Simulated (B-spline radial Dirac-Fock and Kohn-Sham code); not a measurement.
**Auger decay of the L3 hole in No⁺**

System: nobelium as No⁺, [Rn] 5f14 7s1.

Input file task.json (cfg lists n, l and occupation; rrms is the nuclear radius in fm):

```json
{"items": [{
  "Z": 102,
  "q": 1,
  "cfg": [[1, 0, 2], [2, 0, 2], [2, 1, 6], [3, 0, 2], [3, 1, 6], [3, 2, 10], [4, 0, 2], [4, 1, 6], [4, 2, 10], [4, 3, 14], [5, 0, 2], [5, 1, 6], [5, 2, 10], [5, 3, 14], [6, 0, 2], [6, 1, 6], [7, 0, 1]],
  "A": 259,
  "rrms": 5.8989,
  "do": ["binding", "quiet", "decay"],
  "holes": ["K", "L1", "L2", "L3", "M1", "M2", "M3", "M4", "M5", "N1", "N2", "N3", "N4", "N5", "N6", "N7"]
}]}
```

Launch: `python xray_run.py task.json out`

Model: independent-particle rates on relativistic LDA orbitals of the hole state (multipoles up to L = 3, Coulomb Auger matrix elements, transition energies from Dirac-Fock). Program: a B-spline atomic structure program. Kinetic energies are configuration averages from the vacuum level; the two-hole energies are estimated from single-hole states.

```csv
transition,kinetic energy (eV),width (meV),share (%)
L3-M1M3,8359.7,167,3.2
L3-M2M3,8789.9,287,5.5
L3-M1M5,9308.7,72.0,1.4
L3-M2M5,9745.9,83.7,1.6
L3-M3M3,10323.4,296,5.7
L3-M3M4,10996.7,340,6.6
L3-M3M5,11290.7,406,7.9
L3-M4M5,11951.5,881,17.1
L3-M5M5,12242.2,536,10.4
L3-M3N3,14608.4,129,2.5
L3-M3N4,14930.0,82.8,1.6
L3-M3N5,15006.1,97.3,1.9
L3-M5N3,15573.5,73.8,1.4
L3-M4N5,15685.5,149,2.9
L3-M5N4,15895.6,181,3.5
L3-M5N5,15972.9,210,4.1
```

The listed channels hold 77 % of the non-radiative rate. Summed by principal shells, of 5.16 eV in all: LMM 61.2 %, LMN 28.0 %, LMO 6.1 %, LNN 2.9 %, LNO 1.3 %, LMP 0.4 %.

Values without a named source are computed, but for edge energies of neutral atoms, which are taken from tables.
